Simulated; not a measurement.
Results of a calculation; reference values are marked as such.
Q: The mean radii <r> (bohr) of the occupied orbitals of an atom or ion are listed with their occupations. Code: a radial shooting solver on a logarithmic mesh with Libxc functionals. Model: scalar-relativistic Kohn-Sham, PBE, spin-unpolarised, spherical densities, point nucleus.

| orbital | occ. | <r> |
|---|---|---|
| 1s | 2 | 0.01431 |
| 2s | 2 | 0.06016 |
| 2p | 6 | 0.05562 |
| 3s | 2 | 0.1552 |
| 3p | 6 | 0.1588 |
| 3d | 10 | 0.1442 |
| 4s | 2 | 0.3376 |
| 4p | 6 | 0.3625 |
| 4d | 10 | 0.3773 |
| 4f | 14 | 0.3786 |
| 5s | 2 | 0.7134 |
| 5p | 6 | 0.8034 |
| 5d | 10 | 0.9548 |
| 6s | 2 | 1.545 |
| 6p | 4 | 1.824 |

Name the element and its charge.

A: Z = 89, actinium, charge +5: Ac5+ in [Hg] 6p4. The 1s radius gives Z: for a bare nucleus <r> = (2 gamma + 1)/(2Z) with gamma = sqrt(1 - (Z/c)^2), 0.01416 bohr for Z = 89, and screening makes it slightly larger (0.01431 here). The occupations add up to 84, and the charge is Z minus that.

Run time: the calculation behind this took 0.18 s of wall time on one thread (processor not recorded).
